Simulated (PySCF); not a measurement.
Someone meant to run HF/3-21G (PySCF) on C₂H₆SZn, triplet, at the geometry of the source list (a higher spin typed on purpose: for a closed-shell molecule this is an excited state).

Here is a job for PySCF.
```python
from pyscf import gto, scf

mol = gto.Mole()
mol.atom = '''
Zn
C  1 2.052391
C  2 1.524980 1 114.232432
H  2 1.088202 3 109.372510 1 121.162805
H  2 1.088219 4 107.240343 3 -118.553716
H  3 1.087838 2 111.530534 4 -177.644816
H  3 1.087717 6 108.511188 2 123.247460
H  3 1.091465 7 107.814321 6 -116.537645
S  1 2.313553 4 156.656730 2 -178.920155
H  9 1.322742 1 93.138120 4 13.540538
'''
mol.basis = '3-21g'
mol.charge = 0
mol.spin = 3
mol.verbose = 4
mol.build()

mf = scf.UHF(mol)
mf.kernel()
```

What the program printed (banner, timings and long lists left out):

```
Traceback (most recent call last):
  File "input.py", line 20, in <module>
  File "site-packages/pyscf/gto/mole.py", line 2604, in build
  File "site-packages/pyscf/gto/mole.py", line 2392, in nelec
RuntimeError: Electron number 64 and spin 3 are not consistent
Note mol.spin = 2S = Nalpha - Nbeta, not 2S+1
```

Q: Why isn't this the intended calculation, and what should change?

A: spin was given the multiplicity 2S+1, but PySCF reads 2S. The program stops before any SCF cycle: `RuntimeError: Electron number 64 and spin 3 are not consistent`. Mend: spin=2.
```diff
 mol.charge = 0
-mol.spin = 3
+mol.spin = 2
 mol.build()
```
The mended run converges to -2243.20509 Eh.
